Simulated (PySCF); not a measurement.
PySCF input for Ga(H)(OH)2(NH3) (GaH₆NO₂), SMILES N.[OH][GaH][OH] (of its parts, which are bonded in the computed structure), neutral, multiplicity 1, PBE/def2-TZVP. Geometry optimised at TPSSh-D3(BJ)/def2-SVP. The structure was generated by enumeration; whether it is a known compound was not checked. One conformer was computed; it need not be the lowest.

```python
import numpy as np
from pyscf import gto, scf, dft, lo
from pyscf.data import radii
from pyscf.prop.polarizability import rks as pol

mol = gto.M(
    atom='''
    Ga   -0.30422119   -0.13422236    0.27467045
    H    -1.46212590   -1.12244300    0.64950261
    O     1.39184740   -0.31495717    0.94294225
    H     1.43091977   -0.58850983    1.86972679
    O    -0.73137753    1.58731686   -0.15645688
    H    -0.07970648    2.20747652    0.20219552
    N     0.37927480   -0.63880139   -1.65964307
    H    -0.03974805   -1.43205098   -2.14891331
    H     1.38083690   -0.81558133   -1.53359426
    H     0.26199790    0.20473382   -2.22808265
    ''',
    basis='def2-TZVP',
    charge=0,
    spin=0,
    max_memory=1600,
    verbose=4,
)
mf = dft.RKS(mol, xc='pbe').density_fit(auxbasis='def2-universal-jkfit')
mf.grids.level = 3
mf.conv_tol = 1e-10
mf.max_cycle = 100
mf.kernel()
mf.analyze()

dm = mf.make_rdm1()
dma, dmb = (dm[0], dm[1]) if dm.ndim == 3 else (dm / 2, dm / 2)
S, Zs, sl = mol.intor('int1e_ovlp'), mol.atom_charges(), mol.aoslice_by_atom()[:, 2:]
def atom_sum(d, blocks=sl):
    return np.array([d[p0:p1].sum() for p0, p1 in blocks])
pop = {'Mulliken': (atom_sum(np.diag(dma @ S)), atom_sum(np.diag(dmb @ S)))}
for name, c in (('lowdin', lo.orth_ao(mol, 'lowdin', pre_orth_ao=None)), ('meta_lowdin', lo.orth_ao(mol, 'meta_lowdin'))):
    c = S @ c
    pop[name] = (atom_sum(np.diag(c.T @ dma @ c)), atom_sum(np.diag(c.T @ dmb @ c)))
orbo = mf.mo_coeff[:, mf.mo_occ > 0]
c = S @ lo.vec_lowdin(lo.iao.iao(mol, orbo), S)
ref = lo.iao.reference_mol(mol).aoslice_by_atom()[:, 2:]
pop['IAO'] = (atom_sum(np.diag(c.T @ dma @ c), ref), atom_sum(np.diag(c.T @ dmb @ c), ref))
for name, (a, b) in pop.items():
    print(name, 'charges', (Zs - a - b).round(4), 'spin', (a - b).round(4))
PS, RS = (dma + dmb) @ S, (dma - dmb) @ S
mayer = np.array([[(PS[a:b, c:d] * PS[c:d, a:b].T + RS[a:b, c:d] * RS[c:d, a:b].T).sum() for c, d in sl] for a, b in sl])
c = S @ lo.orth_ao(mol, 'lowdin', pre_orth_ao=None)
wa, wb = c.T @ dma @ c, c.T @ dmb @ c
wiberg = np.array([[2 * (wa[a:b, e:f]**2 + wb[a:b, e:f]**2).sum() for e, f in sl] for a, b in sl])
for i in range(mol.natm):
    for j in range(i):
        if max(mayer[i, j], wiberg[i, j]) > 0.1:
            print(f'bond order {mol.atom_symbol(j)}{j + 1}-{mol.atom_symbol(i)}{i + 1}: Mayer {mayer[i, j]:.3f}, Wiberg (Lowdin) {wiberg[i, j]:.3f}')
# multipoles about the centre of nuclear charge
Zn = np.array([gto.charge(mol.atom_pure_symbol(i)) for i in range(mol.natm)])
O = Zn @ mol.atom_coords() / Zn.sum()
R = mol.atom_coords() - O
with mol.with_common_orig(O):
    r, rr = mol.intor('int1e_r'), mol.intor('int1e_rr').reshape(3, 3, mol.nao, mol.nao)
dip = (Zs @ R - np.einsum('xij,ij->x', r, dma + dmb)) * 2.541746473
q2 = np.einsum('a,ax,ay->xy', Zs, R, R) - np.einsum('xyij,ij->xy', rr, dma + dmb)
quad = (1.5 * q2 - 0.5 * np.trace(q2) * np.eye(3)) * 1.3450342
print('dipole / D', dip.round(4), 'traceless quadrupole (Buckingham) / D A', quad.round(4))
# charges fitted to the electrostatic potential on shells of 1.4 to 2.0 van der Waals radii
rv = radii.VDW[Zn]
leb = dft.LebedevGrid.MakeAngularGrid(50)[:, :3]
pts = np.vstack([p for s in (1.4, 1.6, 1.8, 2.0) for i in range(mol.natm) for p in [mol.atom_coord(i) + s * rv[i] * leb]
                 for p in [p[(np.linalg.norm(p[:, None] - mol.atom_coords(), axis=2) >= s * rv - 1e-6).all(1)]]])
A = 1 / np.linalg.norm(pts[:, None] - mol.atom_coords(), axis=2)
V = A @ Zs - np.hstack([np.einsum('gij,ij->g', mol.intor('int1e_grids', grids=p), dma + dmb) for p in np.array_split(pts, 40)])
n = mol.natm
esp = np.linalg.solve(np.block([[A.T @ A, np.ones((n, 1))], [np.ones((1, n)), np.zeros((1, 1))]]), np.r_[A.T @ V, mol.charge])[:n]
print('ESP charges', esp.round(4))
p = pol.Polarizability(mf)
p.max_cycle_cphf = 60
try:
    alpha = p.polarizability()
except RuntimeError as err:
    print('polarisability failed:', err)
```

Program output:

```
[...]
MO #81  energy= 1.22161256159686   occ= 0
MO #82  energy= 1.28602835611258   occ= 0
MO #83  energy= 1.31135094675219   occ= 0
MO #84  energy= 1.34508604176712   occ= 0
MO #85  energy= 1.37710363071629   occ= 0
MO #86  energy= 1.45978769280084   occ= 0
MO #87  energy= 1.52628575122517   occ= 0
MO #88  energy= 1.57221805449957   occ= 0
MO #89  energy= 1.63838106323555   occ= 0
MO #90  energy= 1.63998498923011   occ= 0
MO #91  energy= 1.67698970180913   occ= 0
MO #92  energy= 1.68083502155      occ= 0
MO #93  energy= 1.76323573094326   occ= 0
MO #94  energy= 1.76747478549863   occ= 0
MO #95  energy= 1.77862331154251   occ= 0
MO #96  energy= 1.81226909723995   occ= 0
MO #97  energy= 1.87321978925088   occ= 0
MO #98  energy= 1.92352503377829   occ= 0
MO #99  energy= 1.95838233464674   occ= 0
MO #100 energy= 1.97743516585999   occ= 0
MO #101 energy= 2.01787430399601   occ= 0
MO #102 energy= 2.02027041932243   occ= 0
MO #103 energy= 2.08959987870309   occ= 0
MO #104 energy= 2.10711499519017   occ= 0
MO #105 energy= 2.13119070712947   occ= 0
MO #106 energy= 2.16029956056067   occ= 0
MO #107 energy= 2.19911615735222   occ= 0
MO #108 energy= 2.24391404797252   occ= 0
MO #109 energy= 2.26646885031256   occ= 0
MO #110 energy= 2.29787752813991   occ= 0
MO #111 energy= 2.31655106950066   occ= 0
MO #112 energy= 2.32138629237298   occ= 0
MO #113 energy= 2.34866504405422   occ= 0
MO #114 energy= 2.35833390251272   occ= 0
MO #115 energy= 2.37166199272847   occ= 0
MO #116 energy= 2.40794846611045   occ= 0
MO #117 energy= 2.42424925965045   occ= 0
MO #118 energy= 2.47088302169126   occ= 0
MO #119 energy= 2.49008516623349   occ= 0
MO #120 energy= 2.58344223136683   occ= 0
MO #121 energy= 2.63667814379186   occ= 0
MO #122 energy= 2.65982530129914   occ= 0
MO #123 energy= 2.67228842548639   occ= 0
MO #124 energy= 2.72329251691777   occ= 0
MO #125 energy= 2.74609677569391   occ= 0
MO #126 energy= 2.81294826667713   occ= 0
MO #127 energy= 2.83325402670571   occ= 0
MO #128 energy= 2.95198611314956   occ= 0
MO #129 energy= 3.07772882160896   occ= 0
MO #130 energy= 3.14588793561222   occ= 0
MO #131 energy= 3.19630207106529   occ= 0
MO #132 energy= 3.21291767562683   occ= 0
MO #133 energy= 3.64015560123342   occ= 0
MO #134 energy= 3.70486295021928   occ= 0
MO #135 energy= 3.71981502330812   occ= 0
MO #136 energy= 3.81545380120514   occ= 0
MO #137 energy= 4.0827074704962    occ= 0
MO #138 energy= 4.10240277973914   occ= 0
MO #139 energy= 4.21871302266972   occ= 0
MO #140 energy= 4.23959688626691   occ= 0
MO #141 energy= 4.26368049570938   occ= 0
MO #142 energy= 4.53399500954487   occ= 0
MO #143 energy= 4.63845689813522   occ= 0
MO #144 energy= 4.70675822372731   occ= 0
MO #145 energy= 4.74602014987141   occ= 0
MO #146 energy= 4.91256986575355   occ= 0
MO #147 energy= 5.04370208317366   occ= 0
MO #148 energy= 5.05476955219766   occ= 0
MO #149 energy= 5.06878752181731   occ= 0
MO #150 energy= 5.08785344523363   occ= 0
MO #151 energy= 5.10888366445879   occ= 0
MO #152 energy= 5.14143833901914   occ= 0
MO #153 energy= 5.14934991674504   occ= 0
MO #154 energy= 5.17960786945496   occ= 0
MO #155 energy= 5.19334868847752   occ= 0
MO #156 energy= 5.20885200051588   occ= 0
MO #157 energy= 5.30776606924389   occ= 0
MO #158 energy= 5.33106455822079   occ= 0
MO #159 energy= 5.37150377971708   occ= 0
MO #160 energy= 5.39313666675592   occ= 0
MO #161 energy= 5.45736898862526   occ= 0
MO #162 energy= 5.59278875932972   occ= 0
MO #163 energy= 6.08467930807067   occ= 0
MO #164 energy= 6.08738865062653   occ= 0
MO #165 energy= 6.25696352694708   occ= 0
MO #166 energy= 6.29663845055131   occ= 0
MO #167 energy= 6.41257660625588   occ= 0
MO #168 energy= 6.45143811893878   occ= 0
MO #169 energy= 6.46139532635503   occ= 0
MO #170 energy= 6.49408817288852   occ= 0
MO #171 energy= 6.70055322171817   occ= 0
MO #172 energy= 6.76667588440056   occ= 0
MO #173 energy= 6.89814991508002   occ= 0
MO #174 energy= 6.92762590038666   occ= 0
MO #175 energy= 31.3153651505459   occ= 0
MO #176 energy= 43.1088325703485   occ= 0
MO #177 energy= 43.117971315172    occ= 0
 ** Mulliken pop on meta-lowdin orthogonal AOs  **
 ** Mulliken pop  **
pop of  0 Ga 1s           1.99997
pop of  0 Ga 2s           1.99960
pop of  0 Ga 3s           1.99684
pop of  0 Ga 4s           0.91637
pop of  0 Ga 5s           0.00600
pop of  0 Ga 6s           0.00081
pop of  0 Ga 2px          1.99995
pop of  0 Ga 2py          1.99995
pop of  0 Ga 2pz          1.99995
pop of  0 Ga 3px          1.99983
pop of  0 Ga 3py          1.99984
pop of  0 Ga 3pz          1.99981
pop of  0 Ga 4px          0.50687
pop of  0 Ga 4py          0.49001
pop of  0 Ga 4pz          0.38899
pop of  0 Ga 5px          0.01181
pop of  0 Ga 5py          0.00890
pop of  0 Ga 5pz          0.00451
pop of  0 Ga 6px          0.00016
pop of  0 Ga 6py          0.00017
pop of  0 Ga 6pz          0.00014
pop of  0 Ga 3dxy         1.99789
pop of  0 Ga 3dyz         1.99823
pop of  0 Ga 3dz^2        1.99746
pop of  0 Ga 3dxz         1.99755
pop of  0 Ga 3dx2-y2      1.99699
pop of  0 Ga 4dxy         0.00529
pop of  0 Ga 4dyz         0.00443
pop of  0 Ga 4dz^2        0.00339
pop of  0 Ga 4dxz         0.00214
pop of  0 Ga 4dx2-y2      0.00252
pop of  0 Ga 5dxy         0.00304
pop of  0 Ga 5dyz         0.00353
pop of  0 Ga 5dz^2        0.00211
pop of  0 Ga 5dxz         0.00136
pop of  0 Ga 5dx2-y2      0.00111
pop of  0 Ga 6dxy         0.00079
pop of  0 Ga 6dyz         0.00063
pop of  0 Ga 6dz^2        0.00052
pop of  0 Ga 6dxz         0.00051
pop of  0 Ga 6dx2-y2      0.00044
pop of  0 Ga 4f-3         0.00098
pop of  0 Ga 4f-2         0.00034
pop of  0 Ga 4f-1         0.00023
pop of  0 Ga 4f+0         0.00038
pop of  0 Ga 4f+1         0.00059
pop of  0 Ga 4f+2         0.00059
pop of  0 Ga 4f+3         0.00086
pop of  1 H 1s            1.09812
pop of  1 H 2s            0.00259
pop of  1 H 3s            0.00107
pop of  1 H 2px           0.00111
pop of  1 H 2py           0.00082
pop of  1 H 2pz           0.00026
pop of  2 O 1s            1.99993
pop of  2 O 2s            1.67437
pop of  2 O 3s            0.00386
pop of  2 O 4s            0.00071
pop of  2 O 5s            0.00007
pop of  2 O 2px           1.71760
pop of  2 O 2py           1.85388
pop of  2 O 2pz           1.47469
pop of  2 O 3px           0.00643
pop of  2 O 3py           0.00732
pop of  2 O 3pz           0.00309
pop of  2 O 4px           0.00030
pop of  2 O 4py           0.00008
pop of  2 O 4pz           0.00016
pop of  2 O 3dxy          0.00082
pop of  2 O 3dyz          0.00139
pop of  2 O 3dz^2         0.00287
pop of  2 O 3dxz          0.00112
pop of  2 O 3dx2-y2       0.00153
pop of  2 O 4dxy          0.00008
pop of  2 O 4dyz          0.00009
pop of  2 O 4dz^2         0.00010
pop of  2 O 4dxz          0.00012
pop of  2 O 4dx2-y2       0.00023
pop of  2 O 4f-3          0.00002
pop of  2 O 4f-2          0.00003
pop of  2 O 4f-1          0.00024
pop of  2 O 4f+0          0.00032
pop of  2 O 4f+1          0.00005
pop of  2 O 4f+2          0.00007
pop of  2 O 4f+3          0.00004
pop of  3 H 1s            0.65803
pop of  3 H 2s            0.00619
pop of  3 H 3s            0.00544
pop of  3 H 2px           0.00155
pop of  3 H 2py           0.00202
pop of  3 H 2pz           0.00077
pop of  4 O 1s            1.99993
pop of  4 O 2s            1.67697
pop of  4 O 3s            0.00352
pop of  4 O 4s            0.00071
pop of  4 O 5s            0.00008
pop of  4 O 2px           1.70362
pop of  4 O 2py           1.51996
pop of  4 O 2pz           1.81249
pop of  4 O 3px           0.00460
pop of  4 O 3py           0.00471
pop of  4 O 3pz           0.00651
pop of  4 O 4px           0.00028
pop of  4 O 4py           0.00024
pop of  4 O 4pz           0.00015
pop of  4 O 3dxy          0.00208
pop of  4 O 3dyz          0.00085
pop of  4 O 3dz^2         0.00139
pop of  4 O 3dxz          0.00254
pop of  4 O 3dx2-y2       0.00133
pop of  4 O 4dxy          0.00008
pop of  4 O 4dyz          0.00006
pop of  4 O 4dz^2         0.00014
pop of  4 O 4dxz          0.00022
pop of  4 O 4dx2-y2       0.00015
pop of  4 O 4f-3          0.00016
pop of  4 O 4f-2          0.00015
pop of  4 O 4f-1          0.00006
pop of  4 O 4f+0          0.00015
pop of  4 O 4f+1          0.00005
pop of  4 O 4f+2          0.00003
pop of  4 O 4f+3          0.00013
pop of  5 H 1s            0.66187
pop of  5 H 2s            0.00660
pop of  5 H 3s            0.00530
pop of  5 H 2px           0.00154
pop of  5 H 2py           0.00092
pop of  5 H 2pz           0.00192
pop of  6 N 1s            1.99989
pop of  6 N 2s            1.33948
pop of  6 N 3s            0.00199
pop of  6 N 4s            0.00205
pop of  6 N 5s            0.00018
pop of  6 N 2px           1.33260
pop of  6 N 2py           1.26908
pop of  6 N 2pz           1.51235
pop of  6 N 3px           0.00214
pop of  6 N 3py           0.00111
pop of  6 N 3pz           0.00487
pop of  6 N 4px           0.00051
pop of  6 N 4py           0.00059
pop of  6 N 4pz           0.00053
pop of  6 N 3dxy          0.00039
pop of  6 N 3dyz          0.00224
pop of  6 N 3dz^2         0.00103
pop of  6 N 3dxz          0.00087
pop of  6 N 3dx2-y2       0.00152
pop of  6 N 4dxy          0.00005
pop of  6 N 4dyz          0.00007
pop of  6 N 4dz^2         0.00008
pop of  6 N 4dxz          0.00009
pop of  6 N 4dx2-y2       0.00003
pop of  6 N 4f-3          0.00014
pop of  6 N 4f-2          0.00013
pop of  6 N 4f-1          0.00005
pop of  6 N 4f+0          0.00023
pop of  6 N 4f+1          0.00021
pop of  6 N 4f+2          0.00045
pop of  6 N 4f+3          0.00043
pop of  7 H 1s            0.73569
pop of  7 H 2s            0.00518
pop of  7 H 3s            0.00432
pop of  7 H 2px           0.00053
pop of  7 H 2py           0.00045
pop of  7 H 2pz           0.00076
pop of  8 H 1s            0.72237
pop of  8 H 2s            0.00600
pop of  8 H 3s            0.00450
pop of  8 H 2px           0.00069
pop of  8 H 2py           0.00013
pop of  8 H 2pz           0.00094
pop of  9 H 1s            0.72497
pop of  9 H 2s            0.00643
pop of  9 H 3s            0.00451
pop of  9 H 2px           0.00033
pop of  9 H 2py           0.00073
pop of  9 H 2pz           0.00066
 [note: PySCF takes these on meta-Lowdin orbitals]
 ** Mulliken atomic charges  **
charge of    0Ga =      0.64560
charge of    1H =     -0.10399
charge of    2O =     -0.75159
charge of    3H =      0.32600
charge of    4O =     -0.74332
charge of    5H =      0.32186
charge of    6N =     -0.47537
charge of    7H =      0.25306
charge of    8H =      0.26538
charge of    9H =      0.26237
Dipole moment(X, Y, Z, Debye):  1.54389, -1.90176, -2.69698
Mulliken charges [ 0.3715 -0.104  -0.5844  0.2937 -0.5715  0.2943 -0.5214  0.266   0.2814
  0.2743] spin [0. 0. 0. 0. 0. 0. 0. 0. 0. 0.]
lowdin charges [-0.1408 -0.1003 -0.2518  0.1552 -0.2447  0.1572 -0.0998  0.1679  0.1806
  0.1765] spin [0. 0. 0. 0. 0. 0. 0. 0. 0. 0.]
meta_lowdin charges [ 0.6456 -0.104  -0.7516  0.326  -0.7433  0.3219 -0.4754  0.2531  0.2654
  0.2624] spin [0. 0. 0. 0. 0. 0. 0. 0. 0. 0.]
IAO charges [ 0.7942 -0.1713 -0.7926  0.3433 -0.7865  0.3388 -0.6098  0.2876  0.2994
  0.2969] spin [0. 0. 0. 0. 0. 0. 0. 0. 0. 0.]
bond order Ga1-H2: Mayer 0.911, Wiberg (Lowdin) 0.922
bond order Ga1-O3: Mayer 1.027, Wiberg (Lowdin) 1.452
bond order O3-H4: Mayer 0.905, Wiberg (Lowdin) 1.061
bond order Ga1-O5: Mayer 1.090, Wiberg (Lowdin) 1.458
bond order O5-H6: Mayer 0.901, Wiberg (Lowdin) 1.053
bond order Ga1-N7: Mayer 0.445, Wiberg (Lowdin) 0.744
bond order N7-H8: Mayer 0.919, Wiberg (Lowdin) 0.964
bond order N7-H9: Mayer 0.903, Wiberg (Lowdin) 0.941
bond order N7-H10: Mayer 0.904, Wiberg (Lowdin) 0.945
dipole / D [ 1.5439 -1.9018 -2.697 ] traceless quadrupole (Buckingham) / D A [[-10.8035   2.8805  -1.9436]
 [  2.8805  -2.3942   5.7093]
 [ -1.9436   5.7093  13.1977]]
ESP charges [ 0.7078 -0.2199 -0.7778  0.3649 -0.7531  0.3711 -0.4987  0.254   0.2733
  0.2783]
Isotropic polarizability 48.3059972267
Polarizability anisotropy 1.60543922027
 [note: PySCF takes this from the diagonal elements only, so it depends on the orientation; the rotation-invariant anisotropy includes the off-diagonal elements and is larger here]
```

Self-consistency was reached.
